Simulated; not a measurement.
Relaxation of [SnH2(OH)3]− (start shape: square pyramidal, O at the apex, trans H/O, H/O). Method: PBE-D3(BJ)/def2-TZVPD with def2 ECPs, restricted.

Input:
```yaml
crystal:
  periodic: [false, false, false]
  atoms:
    - { symbol: Sn, position_ang: [-0.2304, -0.2874, -0.2159] }
    - { symbol: O, position_ang: [-0.2304, -0.2874, 1.8527] }
    - { symbol: H, position_ang: [-1.1095, -0.2874, 2.2626] }
    - { symbol: O, position_ang: [1.793, -0.2874, -0.646] }
    - { symbol: H, position_ang: [2.3768, -0.2874, 0.1287] }
    - { symbol: O, position_ang: [-0.2304, 1.7359, -0.646] }
    - { symbol: H, position_ang: [-0.2304, 1.9541, -1.5911] }
    - { symbol: H, position_ang: [-1.9083, -0.2874, -0.5725] }
    - { symbol: H, position_ang: [-0.2304, -1.9654, -0.5725] }
basis:
  gaussian: { orbitals: def2-TZVPD }
hamiltonian:
  xc: pbe
  dispersion: d3bj
total_charge: -1
magnetization:
  spin_polarized: false
relax:
  f_tol: 0.004
  max_steps: 150
  escape_saddle: false
```

Output:

```
[...]
these checks for a lower state are left out or cut short: starts, cluster_reference, orbital_swaps, neighbouring_geometries, increment
integrals: 0.14 GiB planned
1211 factors; their error is unknown
mean field: 1.02 GiB planned
mean field evaluation 128: about -12052.7340 eV, gradient 4.6e-3 eV
mean field -12052.71643184 eV, -442.9291592453 hartree, gradient 2.4e-5 eV, S^2 0.000000; 0 other end points of the search recorded, 0 dependent functions left out
the calculation of the forces begins
reference -12052.71649209 eV, -442.9291614596 hartree; 26, 26 occupied and 195, 195 virtual orbitals, 1211 factors
relax step  16: F+E_penalty+E_count = -12052.86560517 eV  Δ(F+E_penalty+E_count) = -7.158e-3 eV  max|allowed force component| = 1.478e-1 eV/Å  Δτ_max = 0.1997 Å  (38 SCF iters, accepted)
these checks for a lower state are left out or cut short: starts, cluster_reference, orbital_swaps, neighbouring_geometries, increment
integrals: 0.14 GiB planned
1211 factors; their error is unknown
mean field: 1.02 GiB planned
mean field -12052.71668334 eV, -442.9291684879 hartree, gradient 1.1e-5 eV, S^2 0.000000; 0 other end points of the search recorded, 0 dependent functions left out
the calculation of the forces begins
reference -12052.71674350 eV, -442.9291706987 hartree; 26, 26 occupied and 195, 195 virtual orbitals, 1211 factors
relax step  17: F+E_penalty+E_count = -12052.86592442 eV  Δ(F+E_penalty+E_count) = -3.193e-4 eV  max|allowed force component| = 5.095e-1 eV/Å  Δτ_max = 0.0583 Å  (34 SCF iters, accepted)
these checks for a lower state are left out or cut short: starts, cluster_reference, orbital_swaps, neighbouring_geometries, increment
integrals: 0.14 GiB planned
1211 factors; their error is unknown
mean field: 1.02 GiB planned
mean field -12052.72266853 eV, -442.9293884395 hartree, gradient 2.4e-5 eV, S^2 0.000000; 0 other end points of the search recorded, 0 dependent functions left out
the calculation of the forces begins
reference -12052.72272859 eV, -442.9293906466 hartree; 26, 26 occupied and 195, 195 virtual orbitals, 1211 factors
relax step  18: F+E_penalty+E_count = -12052.87216413 eV  Δ(F+E_penalty+E_count) = -6.240e-3 eV  max|allowed force component| = 1.075e-1 eV/Å  Δτ_max = 0.0308 Å  (32 SCF iters, accepted)
these checks for a lower state are left out or cut short: starts, cluster_reference, orbital_swaps, neighbouring_geometries, increment
integrals: 0.14 GiB planned
1211 factors; their error is unknown
mean field: 1.02 GiB planned
mean field -12052.72391119 eV, -442.9294341065 hartree, gradient 2.2e-5 eV, S^2 0.000000; 0 other end points of the search recorded, 0 dependent functions left out
the calculation of the forces begins
reference -12052.72397127 eV, -442.9294363144 hartree; 26, 26 occupied and 195, 195 virtual orbitals, 1211 factors
relax step  19: F+E_penalty+E_count = -12052.87336112 eV  Δ(F+E_penalty+E_count) = -1.197e-3 eV  max|allowed force component| = 5.019e-2 eV/Å  Δτ_max = 0.0203 Å  (33 SCF iters, accepted)
these checks for a lower state are left out or cut short: starts, cluster_reference, orbital_swaps, neighbouring_geometries, increment
integrals: 0.14 GiB planned
1211 factors; their error is unknown
mean field: 1.02 GiB planned
mean field evaluation 160: about -12052.7243 eV, gradient 2.4e-5 eV
mean field -12052.72432349 eV, -442.9294492584 hartree, gradient 2.4e-5 eV, S^2 0.000000; 0 other end points of the search recorded, 0 dependent functions left out
the calculation of the forces begins
reference -12052.72438353 eV, -442.9294514646 hartree; 26, 26 occupied and 195, 195 virtual orbitals, 1211 factors
relax step  20: F+E_penalty+E_count = -12052.87390074 eV  Δ(F+E_penalty+E_count) = -5.396e-4 eV  max|allowed force component| = 1.059e-2 eV/Å  Δτ_max = 0.0341 Å  (32 SCF iters, accepted)
these checks for a lower state are left out or cut short: starts, cluster_reference, orbital_swaps, neighbouring_geometries, increment
integrals: 0.14 GiB planned
1211 factors; their error is unknown
mean field: 1.02 GiB planned
mean field -12052.72428261 eV, -442.9294477559 hartree, gradient 2.3e-5 eV, S^2 0.000000; 0 other end points of the search recorded, 0 dependent functions left out
the calculation of the forces begins
reference -12052.72434265 eV, -442.9294499625 hartree; 26, 26 occupied and 195, 195 virtual orbitals, 1211 factors
relax step  21: F+E_penalty+E_count = -12052.87389354 eV  Δ(F+E_penalty+E_count) = +7.202e-6 eV  max|allowed force component| = 7.653e-2 eV/Å  Δτ_max = 0.0229 Å  (33 SCF iters, rejected (line search))
these checks for a lower state are left out or cut short: starts, cluster_reference, orbital_swaps, neighbouring_geometries, increment
integrals: 0.14 GiB planned
1211 factors; their error is unknown
mean field: 1.02 GiB planned
mean field -12052.72441237 eV, -442.9294525245 hartree, gradient 2.4e-5 eV, S^2 0.000000; 0 other end points of the search recorded, 0 dependent functions left out
the calculation of the forces begins
reference -12052.72447241 eV, -442.9294547312 hartree; 26, 26 occupied and 195, 195 virtual orbitals, 1211 factors
relax step  22: F+E_penalty+E_count = -12052.87399114 eV  Δ(F+E_penalty+E_count) = -9.039e-5 eV  max|allowed force component| = 9.661e-3 eV/Å  Δτ_max = 0.0114 Å  (33 SCF iters, accepted)
these checks for a lower state are left out or cut short: starts, cluster_reference, orbital_swaps, neighbouring_geometries, increment
integrals: 0.14 GiB planned
1211 factors; their error is unknown
mean field: 1.02 GiB planned
mean field -12052.72438382 eV, -442.9294514753 hartree, gradient 2.3e-5 eV, S^2 0.000000; 0 other end points of the search recorded, 0 dependent functions left out
the calculation of the forces begins
reference -12052.72444387 eV, -442.9294536822 hartree; 26, 26 occupied and 195, 195 virtual orbitals, 1211 factors
relax step  23: F+E_penalty+E_count = -12052.87400089 eV  Δ(F+E_penalty+E_count) = -9.752e-6 eV  max|allowed force component| = 2.982e-2 eV/Å  Δτ_max = 0.0210 Å  (33 SCF iters, accepted)
these checks for a lower state are left out or cut short: starts, cluster_reference, orbital_swaps, neighbouring_geometries, increment
integrals: 0.14 GiB planned
1211 factors; their error is unknown
mean field: 1.02 GiB planned
mean field -12052.72443562 eV, -442.9294533790 hartree, gradient 2.3e-5 eV, S^2 0.000000; 0 other end points of the search recorded, 0 dependent functions left out
the calculation of the forces begins
reference -12052.72449567 eV, -442.9294555858 hartree; 26, 26 occupied and 195, 195 virtual orbitals, 1211 factors
relax step  24: F+E_penalty+E_count = -12052.87405072 eV  Δ(F+E_penalty+E_count) = -4.983e-5 eV  max|allowed force component| = 1.830e-2 eV/Å  Δτ_max = 0.0057 Å  (33 SCF iters, accepted)
these checks for a lower state are left out or cut short: starts, cluster_reference, orbital_swaps, neighbouring_geometries, increment
integrals: 0.14 GiB planned
1211 factors; their error is unknown
mean field: 1.02 GiB planned
mean field evaluation 192: about -12052.7243 eV, gradient 3.4e-1 eV
mean field -12052.72445140 eV, -442.9294539588 hartree, gradient 2.3e-5 eV, S^2 0.000000; 0 other end points of the search recorded, 0 dependent functions left out
the calculation of the forces begins
reference -12052.72451146 eV, -442.9294561659 hartree; 26, 26 occupied and 195, 195 virtual orbitals, 1211 factors
relax step  25: F+E_penalty+E_count = -12052.87406847 eV  Δ(F+E_penalty+E_count) = -1.775e-5 eV  max|allowed force component| = 3.042e-3 eV/Å  Δτ_max = 0.0023 Å  (34 SCF iters, accepted)
integrals: 0.14 GiB planned
1211 factors; their error is unknown
mean field: 1.02 GiB planned
mean field -12052.72445140 eV, -442.9294539588 hartree, gradient 2.3e-5 eV, S^2 0.000000; 1 other end points of the search recorded, 0 dependent functions left out
the calculation of the forces begins
reference -12052.72451146 eV, -442.9294561659 hartree; 26, 26 occupied and 195, 195 virtual orbitals, 1211 factors
Total energy: -12052.87412853 eV, -442.9349544920 hartree
Atom 0 at    -0.372868    -0.170398    -0.240580 Å, force    -0.000372     0.000144    -0.003042 eV/Å
Atom 1 at    -0.028963    -1.199332     1.620284 Å, force     0.000891    -0.000869    -0.000058 eV/Å
Atom 2 at    -0.514779    -0.699305     2.297485 Å, force    -0.000479     0.000235     0.001519 eV/Å
Atom 3 at     1.503273     0.597186     0.073719 Å, force    -0.000090     0.000470    -0.000079 eV/Å
Atom 4 at     1.733262     0.138504     0.904887 Å, force     0.000039    -0.000099     0.000550 eV/Å
Atom 5 at    -0.444011     1.047158    -1.950057 Å, force     0.000289     0.000251     0.000514 eV/Å
Atom 6 at     0.452526     1.420923    -2.009210 Å, force     0.000048     0.000032    -0.000232 eV/Å
Atom 7 at    -1.843669     0.551597     0.402563 Å, force    -0.000184     0.000427     0.000421 eV/Å
Atom 8 at    -0.484772    -1.686134    -1.099091 Å, force    -0.000141    -0.000592     0.000407 eV/Å
Dipole moment:    -0.112006    -0.010472     0.226087 e Å
```

Vibrations at the relaxed geometry, end of the output:

```
Atom 0 at    -0.372868    -0.170398    -0.240581 Å, force    -0.000824    -0.000009    -0.003270 eV/Å
Atom 1 at    -0.028963    -1.199332     1.620284 Å, force     0.001163    -0.000696    -0.000042 eV/Å
Atom 2 at    -0.514779    -0.699305     2.297485 Å, force    -0.000463     0.000263     0.001502 eV/Å
Atom 3 at     1.503273     0.597186     0.073719 Å, force     0.000001     0.000376     0.000313 eV/Å
Atom 4 at     1.733262     0.138504     0.904887 Å, force     0.000087    -0.000113     0.000415 eV/Å
Atom 5 at    -0.444011     1.047158    -1.950057 Å, force     0.000241     0.000352     0.000391 eV/Å
Atom 6 at     0.452526     1.420923    -2.009210 Å, force     0.000130    -0.000054    -0.000146 eV/Å
Atom 7 at    -1.843669     0.551597     0.402563 Å, force    -0.000245     0.000441     0.000459 eV/Å
Atom 8 at    -0.484772    -1.686134    -1.099091 Å, force    -0.000091    -0.000560     0.000378 eV/Å
Dipole moment:    -0.112014    -0.010471     0.226076 e Å
Vibrations: 68.55 142.23 173.69 202.60 230.45 379.00 392.41 447.12 494.78 511.18 577.22 625.20 704.92 775.02 828.18 908.22 1684.14 1747.99 3645.65 3705.77 3717.32 cm⁻¹, zero-point energy 1.361447 eV
```

Outcome: the intended bonds are there, in a shape that is trigonal bipyramidal, trans O/O; minimum. Bonds are judged by distance (1.2 times the sum of covalent radii, 1.32 for bridging hydrogen, 1.5 where pieces are held stiffly; atoms across a flat four-ring of two O, N, S or halogen bridges, and doubly bridged s-block atoms, are not joined).
